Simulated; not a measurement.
The cobalt ion Co2+, configuration [Ar] 3d7 (the NIST ground configuration).

Calculated with a radial shooting solver on a logarithmic mesh with Libxc functionals: non-relativistic Kohn-Sham, TPSS, spin-polarised, spherical densities, point nucleus; open shells are filled with parallel spins first; meta-GGA in the generalised Kohn-Sham scheme.

Energy parts (eV):
part                      energy
total                 -37601.353
kinetic                37573.579
electron-nucleus      -89129.691
Hartree                15555.213
exchange-correlation   -1600.454

Orbitals (lengths in bohr, moments of r in powers of bohr; r(max) is where P^2 peaks):
| orbital | occ. | eigenvalue (eV) | <r^4> | r(max) |
|---|---|---|---|---|
| 1s up | 1 | -7549.627 | 0.00004795 | 0.03749 |
| 1s down | 1 | -7549.634 | 0.00004795 | 0.03749 |
| 2s up | 1 | -904.9671 | 0.01080 | 0.2158 |
| 2s down | 1 | -903.5263 | 0.01075 | 0.2157 |
| 2p up | 3 | -786.6619 | 0.007994 | 0.1731 |
| 2p down | 3 | -785.5073 | 0.007945 | 0.1730 |
| 3s up | 1 | -121.3144 | 0.8099 | 0.6760 |
| 3s down | 1 | -117.8408 | 0.8210 | 0.6762 |
| 3p up | 3 | -85.9377 | 1.094 | 0.6816 |
| 3p down | 3 | -82.4889 | 1.124 | 0.6820 |
| 3d up | 5 | -28.3746 | 4.204 | 0.6642 |
| 3d down | 2 | -25.1944 | 5.195 | 0.6682 |

The highest occupied level is 3d down at -25.194 eV. Summed over all electrons, <r^2> = 16.05 bohr^2, which gives a Langevin (diamagnetic) susceptibility term of -12.7 x 10^-6 cm^3/mol. The density falls to 0.001 e/bohr^3 at r = 2.99 bohr. For comparison, the ionisation energy in NIST's Atomic Spectra Database is 33.5 eV (semi-empirical). In exact Kohn-Sham theory the highest level is minus the ionisation energy, but local and semilocal functionals leave it too shallow, through self-interaction and a potential that decays too fast; potentials with the right tail come closer. Spin moment in Bohr magnetons: 3. The electron density at the nucleus is 1.337e+04 e/bohr^3. The spin density at the nucleus is -0.600 e/bohr^3 (1s -0.020, 2s -1.229, 3s 0.649), a Fermi contact field of -31.5 T.

The run behind this took 0.2 s on one thread (processor not recorded).
